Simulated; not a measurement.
`BB(C)F` + `C=N` → `C=NB(C)F` + BH₃ at 400 K and 1 bar (cleavage of the B–B bond).

Program: an electronic-structure code. Geometries: PBE0-D4/def2-TZVP. ΔE: electronic, gas phase. CCSD(T)/CBS adds triple-zeta CCSD(T) − MP2 to the extrapolated MP2 energy (def2 sets, frozen cores). This one scheme is used for every species. Each species was taken in one conformer, which may not be the lowest.

```csv
species,CCSD(T)/CBS energy (Eh),H − E (kJ/mol),S (J/(mol·K))
`BB(C)F`,-190.46407,192.0,344.8
`C=N`,-94.52360,119.4,238.9
`C=NB(C)F`,-258.47400,224.8,358.2
BH₃,-26.55200,82.6,199.4
```

H − E and S are ideal-gas, rigid-rotor, harmonic terms from PBE0-D4/def2-TZVP, for one conformer and one mirror image of each species. 1 Eh = 2625.50 kJ/mol, R = 8.31446 J/(mol·K).

**Question.** By hand: ΔE, ΔH, ΔS and ΔG.

**Answer.** ΔE = (-258.47400) + (-26.55200) − (-190.46407) − (-94.52360) = -0.03833 Eh = -100.6 kJ/mol. Δ(H − E) = 224.8 + 82.6 − 192.0 − 119.4 = -4.0, so ΔH = -104.6 kJ/mol. ΔS = 358.2 + 199.4 − 344.8 − 238.9 = -26.1 J/(mol·K). ΔG = -104.6 − 400 × (-26.1)/1000 = -94.2 kJ/mol.

**Question.** By hand: the equilibrium constant, and the temperature at which ΔG would vanish if ΔH and ΔS stayed fixed.

**Answer.** log₁₀ K = −ΔG/(RT ln 10) = 12.3. ΔG = 0 at ΔH/ΔS = 4008 K, far beyond where these terms or the molecules hold.

ΔH outweighs TΔS. A doubt of 5 kJ/mol in ΔE shifts log₁₀ K by 0.7 here. Other conformers and mirror images would add mixing entropy, several J/(mol·K) or more a flexible species. Modes under 60 cm⁻¹, often nearly free rotors, make the harmonic entropy too high. These are equilibria of isolated gas molecules and say nothing of rates. Largest T1 diagnostic: 0.013 (customary marks: 0.02 for closed shells, 0.045 for open ones).

Wall times of runs on species here (4 to 10 atoms): PBE0-D4/def2-TZVP relaxation (4 runs), 2 to 67 s each; PBE0-D4/def2-TZVP vibrational analysis (4 runs), 3.5 s to 2.3 min each. They ran on 2 threads of AMD EPYC 7B13 (where recorded). Some hosts were shared, and the program was a development build.
